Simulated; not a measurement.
`BB(C)F` + `CC(C)[O][Zn][Cl]` → `BB(C)Cl` + `CC(C)[O][Zn][F]`  (redistribution)

Program: an electronic-structure code. Geometries: PBE0-D4/def2-TZVP. ΔE: electronic, gas phase. CBS: MP2 limit from def2 TZ/QZ plus the TZ coupled-cluster correction, frozen cores. Scalar relativity is left out up to krypton. One conformer a species, not always the lowest.

```json
{"species": "`BB(C)F`", "HF/def2-TZVPP energy (Eh)": "-189.69256"}
{"species": "`CC(C)[O][Zn][Cl]`", "HF/def2-TZVPP energy (Eh)": "-2430.00854"}
{"species": "`BB(C)Cl`", "HF/def2-TZVPP energy (Eh)": "-549.70573"}
{"species": "`CC(C)[O][Zn][F]`", "HF/def2-TZVPP energy (Eh)": "-2069.94714"}
```

(1) Work out ΔE.

Largest T1 diagnostic among the species: 0.016.

Answers

(1) ΔE = (-549.70573) + (-2069.94714) − (-189.69256) − (-2430.00854) = 0.04823 Eh = +1.31 eV. CCSD(T)/CBS gives +1.03 eV.

From PBE to PBE0 (25 % exact exchange), in def2-TZVPP and without D4, ΔE moves by +0.11 eV. In def2-TZVPP, CCSD(T) changes the Hartree–Fock value by −0.27 eV (the triples alone add −0.04 eV) and MP2 changes it by −0.31 eV.

Wall times of runs on species here: PBE0-D4/def2-TZVP vibrational analysis (3 runs), 75 s to 5.4 min each. They ran on 2 threads of various AMD EPYC and Arm Neoverse processors, plus one NVIDIA H100 GPU for one of the runs. Shared hosts and GPUs; development build.
